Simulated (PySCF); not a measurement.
# Structure elucidation problem

The spectra below were simulated for a compound C7H8P2.

¹H NMR (400 MHz, computed): δ 9.38 (m, 1H), 7.41 (m, 2H), 7.40 (m, 2H), 7.25 (m, 1H), 4.27 (m, 2H).

¹³C{¹H} NMR (computed): δ 145.9 (C), 138.8 (CH, 2C), 138.3 (CH, 2C), 135.5 (CH), 54.8 (CH2).

Gas phase, rapidly exchanging positions averaged, no relativistic terms, one conformer. Structure optimised with PBE0-D3(BJ)/def2-SVP; shieldings: GIAO CAM-B3LYP/pcSseg-1; PySCF 2.14.

Scale: TMS for ¹H (σ = 31.33 ppm) and ¹³C (σ = 182.45 ppm) (reference shieldings calculated alike).

**Question.** Deduce the structure.

**Answer.** 
- 5 carbon signals for 7 carbons: some carbons are equivalent by symmetry or fast rotation.
- Carbon types of the structure: 1 × C, 5 × CH, 1 × CH2, leaving 1 H on heteroatoms.
- δC 145.9: substituted aromatic carbon.
- δC 138.8, 138.3, 135.5: aromatic CH; the aromatic region.
- δC 54.8: sp3 CH2 bonded to P, on an aromatic ring.
- δH 9.38: hydrogen on a phosphorus bonded to P.
- δH 7.41, 7.40, 7.25: hydrogen on an aromatic CH; it sits in the deshielding region of the aromatic ring current.
- δH 4.27: hydrogen on an sp3 CH2 bonded to P, on an aromatic ring.

These data were computed for SMILES P(/[H])=P\CC1=CC=CC=C1.

The data come from this structure; uniqueness wasn't tested.

Splittings by ³¹P in the carbon and heteronuclear signals aren't shown, as no couplings were computed. Shifts are as computed, not scaled to solution data. Of 1313 compounds with measured shifts, 239 miss one by over three times the rms of a fit or turn the order of signals round; such compounds aren't used in these exercises. No couplings were computed; multiplicities are counted from neighbouring protons, with m where these are inequivalent, close in shift, in a saturated or five-membered ring or joined by F or P, and br s for small geminal =CH2 splittings.

Time and hardware: the CAM-B3LYP/pcSseg-1 NMR shielding run behind this (17 atoms in its input) took 46 s of wall time on one thread of Arm Neoverse V1, with a peak memory of 1.2 GiB. The host was shared with other jobs.
